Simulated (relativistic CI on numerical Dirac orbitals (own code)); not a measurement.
# Slater and spin-orbit integrals, Mt57+

Method of calculation: Dirac-Coulomb-Breit CI, separate exchange-only KLI orbitals for each configuration, model QED (radiative potential, 1s self-energy scaled to tabulated hydrogen-like ionisation energies), unscaled Slater integrals (own radial code, finite nucleus).

Slater integrals F^k, G^k are unscaled and averaged over j, outside the closed core [Ar] 3d10 4p6 4d10; ζ comes from projecting the Hamiltonian with its Breit term on Σ l·s of the shell.

- 4s²4f⁶: F^2(4f,4f) = 448840, F^4(4f,4f) = 294750, F^6(4f,4f) = 216290, ζ(4f) = 84791 cm⁻¹; <r>(4f) = 0.2377, <r^2>(4f) = 0.06406 (bohr units).
- 4s²4f⁵5s: F^2(4f,4f) = 451140, F^4(4f,4f) = 296350, F^6(4f,4f) = 217490, ζ(4f) = 85816, G^3(4f,5s) = 61952 cm⁻¹; <r>(4f) = 0.2367, <r^2>(4f) = 0.06349, <r>(5s) = 0.4131, <r^2>(5s) = 0.1911 (bohr units).
- 4s²4f⁴5s²: F^2(4f,4f) = 453570, F^4(4f,4f) = 298040, F^6(4f,4f) = 218770, ζ(4f) = 86848 cm⁻¹; <r>(4f) = 0.2356, <r^2>(4f) = 0.06289 (bohr units).

Averages of the first 7 configurations, taken without configuration mixing, which lowers the lowest level and can move excited configurations by several eV; other configurations of the list can lie among them:

```tsv
Configuration	Parity	States	Average energy above the lowest level (eV)
4s²4f⁶	even	3003	143.1
4s²4f⁵5s	odd	4004	740.7
4s²4f⁴5s²	even	1001	1357.2
4s4f⁷	odd	6864	1994.2
4f⁸	even	3003	3850.1
4s²4f⁵6s	odd	4004	1791.0
4f⁶5s²	even	3003	5067.9
```

Timing: the calculation behind this needed 2.6 s of wall time on one thread (processor not recorded).
